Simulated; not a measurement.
Reaction (substitution at a C–N bond): `[OH][AlH][CH2]N[SiH3]` + H–F → `[OH][AlH][CH2]F` + `N[SiH3]`

Program: an electronic-structure code. Geometries: PBE0-D4/def2-TZVP. ΔE: electronic, gas phase. CCSD(T)/CBS is the MP2 limit (def2-TZVPP, def2-QZVPP) plus CCSD(T) − MP2 in def2-TZVPP, frozen cores. This one scheme is used for every species. Functionals use def2-TZVPP. Each species was taken in one conformer, which may not be the lowest.

| level | ΔE (eV) |
| --- | --- |
| ωB97X-V | 0.17 |
| MP2/def2-QZVPP | 0.38 |
| SCS-MP2/def2-QZVPP | 0.27 |
| CCSD/CBS(def2) | 0.26 |

Task: What does CCSD(T)/CBS give? (Estimate.)

Result: The calculation gave: +0.31 eV. The listed levels differ from it by -0.14, 0.07, -0.04, -0.05 eV.

Largest T1 diagnostic among the species: 0.012.

The D4 term adds +0.16 eV with B3LYP and +0.09 eV with PBE0; it sums over pairs of atoms, weighted by their polarisabilities, and B3LYP, whose exchange is more repulsive, gets the larger term. In def2-TZVPP, CCSD(T) changes the Hartree–Fock value by +0.37 eV (the triples alone add +0.05 eV) and MP2 changes it by +0.46 eV.

B3LYP here is the variant with VWN-RPA as its local correlation; programs differ in this.

CCSD(T)/CBS has its own doubt, a few kJ/mol and more with outer-core shells, so smaller differences from it don't rank the levels.

Wall times of runs on species here (2 to 13 atoms): PBE0-D4/def2-TZVPP single point (4 runs), 0.15 to 4.6 s each; PBE0-D4/def2-TZVP relaxation (4 runs), 0.76 to 96 s each. They ran on 2 to 4 threads of Arm Neoverse V1 or Arm Neoverse V2 (where recorded). Some hosts were shared with other jobs. The program was a development build.
